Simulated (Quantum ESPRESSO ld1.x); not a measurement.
Task: The aim is the fermium ion Fm2+ in [Rn] 5f12. This ld1.x (Quantum ESPRESSO 7.5) run was made with `OMP_NUM_THREADS=1 ld1.x < ld1.in > ld1.out`. Can the result be used? Name any fault.

```
 &input
    zed=100.0,
    iswitch=1,
    rel=1,
    dft='PZ',
    config='[Rn] 5f12',
    beta=0.001,
    prefix='ld1',
    max_out_wfc=37,
    file_charge='ld1.rho',
 /
```

Output (excerpt):

```
     Program LD1 v.7.5 starts

     Message from routine scf:
     warning: convergence not achieved
     --------------------------- All-electron run ----------------------------

     scalar relativistic calculation

     atomic number is100.00
     dft =PZ   lsd =0 sic =0 latt =0  beta=0.00 tr2=1.0E-14
     Exchange-correlation= PZ
                           (   1   1   0   0   0   0   0)
     mesh =2153 r(mesh) = 100.56757 a.u. xmin = -8.00 dx = 0.00800
     1 Ry =  13.60569312 eV, c = 137.03599908

     n l     nl                  e(Ry)          e(Ha)          e(eV)
     1 0     1S 1( 2.00)    -10503.1249     -5251.5624   -142902.2938
     2 0     2S 1( 2.00)     -2030.3292     -1015.1646    -27624.0358
     2 1     2P 1( 6.00)     -1628.2344      -814.1172    -22153.2578
     3 0     3S 1( 2.00)      -526.5872      -263.2936     -7164.5836
     3 1     3P 1( 6.00)      -417.2470      -208.6235     -5676.9353
     4 0     4S 1( 2.00)      -141.0995       -70.5497     -1919.7564
     4 1     4P 1( 6.00)      -105.5618       -52.7809     -1436.2413
     3 2     3D 1(10.00)      -335.2561      -167.6280     -4561.3916
     5 0     5S 1( 2.00)       -33.2551       -16.6276      -452.4591
     5 1     5P 1( 6.00)       -21.8380       -10.9190      -297.1209
     4 2     4D 1(10.00)       -74.3490       -37.1745     -1011.5695
     6 0     6S 1( 2.00)        -5.5983        -2.7992       -76.1694
     5 2     5D 1(10.00)       -11.1504        -5.5752      -151.7089
     4 3     4F 1(14.00)       -42.7623       -21.3812      -581.8112
     6 1     6P 1( 6.00)        -3.0047        -1.5024       -40.8811
     5 3     5F 1(12.00)        -1.5170        -0.7585       -20.6395

     final scf error:  9.1E-02 reached in 201 iterations

     Etot =  -69426.911694 Ry,  -34713.455847 Ha, -944601.254992 eV

     Ekin =   85302.857601 Ry,   42651.428801 Ha, 1160604.503037 eV
     Encl = -179079.658808 Ry,  -89539.829404 Ha,-2436502.882311 eV
     Eh   =   25417.822491 Ry,   12708.911246 Ha,  345827.092669 eV
     Exc  =   -1067.932979 Ry,    -533.966489 Ha,  -14529.968387 eV
```

Result: No (not converged). The line at issue: beta=0.001. So little new potential is mixed in that the limit of 200 iterations comes first; the energy is off by +2.692 hartree. The sound input gives -34716.148 hartree.

Of two timed runs behind this (1 unconverged or failed), the shorter lasted 0.79 s of wall time and the longer 2.1 s, on one thread (processor not recorded).
